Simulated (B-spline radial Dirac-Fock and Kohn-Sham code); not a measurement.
## Cf⁷²⁺: scattering cross sections and density moments

System: Cf⁷²⁺, [Ar] 3d8.

Model: configuration-average Dirac-Fock orbitals. Program: a radial atomic solver.

| Quantity | Value |
| --- | --- |
| Sum of ⟨r⟩ | 2.451 bohr |
| Sum of ⟨r²⟩ | 0.3255 bohr² |
| Sum of ⟨1/r⟩ | 687.37 per bohr |
| Langevin diamagnetic susceptibility | -0.258 × 10⁻⁶ cm³/mol |
| Lamb shielding (α²/3)Σ⟨1/r⟩ | 12200 ppm |

Coherent scattering is the Thomson cross section weighted by f₀², without anomalous dispersion; incoherent scattering is Klein-Nishina weighted by S. The Lamb formula is the non-relativistic shielding expression. Electron correlation is left out. A dash stands where the photon energy is too low for the impulse approximation behind that column.

| hν (keV) | coherent (b) | incoherent (b) | incoherent per electron (b) |
| --- | --- | --- | --- |
| 1 | 449.4 | – | – |
| 8.0478 | 432.8 | – | – |
| 10 | 424.0 | – | – |
| 20 | 360.2 | – | – |
| 30 | 285.5 | – | – |
| 100 | 67.55 | 7.173 | 0.276 |
| 200 | 22.61 | 8.013 | 0.308 |
| 500 | 4.578 | 6.820 | 0.262 |

Incoherent scattering overtakes coherent scattering between 200 and 500 keV.

Values without a named source are computed, but for edge energies of neutral atoms, which are taken from tables.
